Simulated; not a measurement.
Results of a calculation; reference values are marked as such.
Mg II, 11 electrons, occupied as [Ne] 3s1.

Code: a radial shooting solver on a logarithmic mesh with Libxc functionals. Model: Dirac Kohn-Sham, exchange-only LDA, spin-unpolarised, spherical densities, finite nucleus; Fermi nuclear charge, rms radius 3.057 fm.

Energy parts (eV):
| part | energy |
|---|---|
| total | -5396.238 |
| kinetic | 5413.727 |
| electron-nucleus | -12916.162 |
| Hartree | 2498.346 |
| exchange | -392.149 |

Orbitals (lengths in bohr, moments of r in powers of bohr; <r^-3> diverges for s and p1/2):
[
 {"orbital": "1s1/2", "occ.": "2", "eigenvalue (eV)": "-1260.309", "<r>": "0.1311", "<r^4>": "0.001395", "<r^2>": "0.02318", "<r^-3>": "-"},
 {"orbital": "2s1/2", "occ.": "2", "eigenvalue (eV)": "-86.6089", "<r>": "0.7009", "<r^4>": "0.6741", "<r^2>": "0.5923", "<r^-3>": "-"},
 {"orbital": "2p1/2", "occ.": "2", "eigenvalue (eV)": "-54.2314", "<r>": "0.6890", "<r^4>": "0.8905", "<r^2>": "0.6109", "<r^-3>": "-"},
 {"orbital": "2p3/2", "occ.": "4", "eigenvalue (eV)": "-53.9432", "<r>": "0.6913", "<r^4>": "0.9018", "<r^2>": "0.6149", "<r^-3>": "25.44"},
 {"orbital": "3s1/2", "occ.": "1", "eigenvalue (eV)": "-10.5364", "<r>": "2.829", "<r^4>": "142.7", "<r^2>": "9.261", "<r^-3>": "-"}
]

The highest occupied level is 3s1/2 at -10.536 eV. The electron density at the nucleus is 1147 e/bohr^3. For comparison, the ionisation energy in NIST's Atomic Spectra Database is 15.035 eV (measured). In exact Kohn-Sham theory the highest level is minus the ionisation energy, but local and semilocal functionals leave it too shallow, through self-interaction and a potential that decays too fast; potentials with the right tail come closer.

Beside tabulated values, note that spin-unpolarised runs miss the spin-polarisation part of the exchange energy of open shells.

Cost: the run behind this took 0.07 s (wall time) on one thread (processor not recorded).
